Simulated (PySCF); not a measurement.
Two species compared at the same levels of theory.

First species: C5H6F3OP.
Structure used (GFN2-xTB), in Å, numbered top down from 1:
```xyz
16
C5H6F3OP angstrom
C      2.6384   -0.0158    0.5793
C      1.4341    0.4714    0.3266
C      0.5523   -0.0624   -0.7180
C     -0.4638    0.9029   -1.4298
P     -1.2171   -0.4626   -0.5332
O     -1.9235   -1.6086   -1.1037
C     -1.9568    0.1814    1.0750
F     -1.3906    1.3054    1.5150
F     -1.8541   -0.7279    2.0419
F     -3.2516    0.4344    0.8876
H      3.2611    0.3951    1.3538
H      3.0436   -0.8467    0.0257
H      1.0499    1.3047    0.8984
H      1.0351   -0.7692   -1.3888
H     -0.4911    1.9070   -1.0305
H     -0.4735    0.8676   -2.5107
```

Second species: C3H11OPSi3.
Structure used (GFN2-xTB), in Å, numbered top down from 1:
```xyz
19
C3H11OPSi3 angstrom
C      0.2991    3.1228   -1.4491
C      0.4463    1.9297   -1.4047
Si     0.5691    0.0812   -1.2813
O      1.8624   -0.3097   -0.3751
Si     2.9090   -0.3498    0.8575
Si    -1.3085   -0.8148   -0.2431
C     -0.9889   -1.3485    1.5620
P     -2.9989    0.6807   -0.1234
H      0.1880    4.1686   -1.4965
H      0.9426   -0.4139   -2.6126
H      2.5459    0.7007    1.8059
H      2.7681   -1.6815    1.4467
H      4.2292   -0.1357    0.2730
H     -1.7769   -2.0234   -0.9669
H     -0.7808   -0.4814    2.1844
H     -1.8425   -1.8653    1.9937
H     -0.1310   -2.0114    1.6237
H     -2.9473    1.0142   -1.4653
H     -3.9948   -0.2534   -0.3362
```

Levels: PBE0/pcSseg-1 for dipole moment, HOMO energy, LUMO energy and HOMO–LUMO gap; GFN2-xTB for rotational constant A and rotational constant C. Geometries: GFN2-xTB. Each structure is a single optimised conformer of the isolated species, non-relativistic unless stated. Electronic properties by PySCF.

The conformers computed, where there is a choice (atom-mapped SMILES and torsion angles):
- `[CH2:1]=[CH:2][C@@H:3]1[CH2:4][P@:5]1(=[O:6])[C:7]([F:8])([F:9])[F:10]`: C1–C2–C3–C4 -150°, C4–P5–C7–F8 -24°
- `[CH:1]#[C:2][Si@@H:3]([O:4][SiH3:5])[Si@@H:6]([CH3:7])[PH2:8]`: C2–Si3–O4–Si5 52°, C2–Si3–Si6–C7 -104°, H–P8–Si6–Si3 51°, H–P8–Si6–Si3 143°

Values for the first species:

```
Dipole moment         : 3.86 D
HOMO energy           : -7.34 eV
LUMO energy           : -0.68 eV
HOMO–LUMO gap         : 6.66 eV
Rotational constant A : 1.612 GHz
Rotational constant C : 0.742 GHz
```

(1) Estimate the same properties for the second species, and the change in each.

## Answers

(1) 
```
             property      first     second  second less first
        dipole moment     3.86 D     0.36 D            -3.50 D
          HOMO energy   -7.34 eV   -7.30 eV           +0.04 eV
          LUMO energy   -0.68 eV   -0.95 eV           -0.27 eV
        HOMO–LUMO gap    6.66 eV    6.35 eV           -0.31 eV
rotational constant A  1.612 GHz  1.218 GHz         -0.394 GHz
rotational constant C  0.742 GHz  0.481 GHz         -0.261 GHz
```

On the first: The dipole matches unit charges of opposite sign 0.80 Å apart (1 e·Å = 4.8032 D).

On the second: The dipole equals about 1.2 × 10⁻³⁰ C·m (1 D = 3.33564 × 10⁻³⁰ C·m).

Cost: of two timed runs behind this (PBE0/pcSseg-1 NMR shielding; inputs of 16 to 19 atoms), the shorter took 48 s of wall time and the longer 2.3 min, on one thread of Arm Neoverse V2 (where recorded). Some hosts were shared with other jobs, which can slow a run.
